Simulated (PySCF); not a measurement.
C3H12OSi2.
InChI=1S/C3H12OSi2/c1-3(2)6-4-5/h3H,6H2,1-2,5H3

Torsions of this conformer, `[CH3:1][CH:2]([CH3:3])[SiH2:4][O:5][SiH3:6]`: C1–C2–Si4–O5 57°.

The closed-shell ground state was solved at several levels (PySCF, density fitting, gas phase, non-relativistic). The structure is a single PBE0-D3(BJ)/def2-SVP conformer in the gas phase; no vibrational or solvent corrections.

```json
{"level": "CAM-B3LYP/def2-SVPD", "basis functions": "227", "total energy (Eh)": "-775.4238", "HOMO (eV)": "-9.22", "LUMO (eV)": "0.92", "gap (eV)": "10.14", "dipole (D)": "0.96"}
{"level": "PBE0/pcSseg-1", "basis functions": "176", "total energy (Eh)": "-775.3027", "HOMO (eV)": "-7.88", "LUMO (eV)": "0.30", "gap (eV)": "8.18", "dipole (D)": "0.96"}
```

(1) Estimate the row for HF/pcSseg-1, a basis of 176 functions; the other rows only guide the guess.

(2) Over all these levels, which gives the widest orbital gap and which the narrowest?

(3) How far do the dipole and the HOMO energy spread over the levels?

Answers

(1) Total energy -773.3429 Eh, HOMO -11.03 eV, LUMO 3.59 eV, gap 14.62 eV, dipole 0.94 D.

(2) HF/pcSseg-1 (Hartree–Fock, all exact exchange) has the widest, 14.62 eV, and PBE0/pcSseg-1 (global hybrid, 25 % exact exchange) the narrowest, 8.18 eV. The two share the basis. From the narrowest to the widest the HOMO moves by -3.15 eV and the LUMO by +3.29 eV. The HOMO need not be the same orbital at Hartree–Fock and at DFT levels.

(3) The dipole runs from 0.94 to 0.96 D (mean 0.95 D) and the HOMO from -11.03 to -7.88 eV.

Wall-clock times with 18 atoms in the input: HF/pcSseg-1 NMR shielding, 30 s; PBE0/pcSseg-1 NMR shielding, 49 s; TDDFT CAM-B3LYP/def2-SVPD, 4.8 min. They ran on one thread of AMD EPYC. Each time covers all that its run computed. The hosts were shared with other jobs.
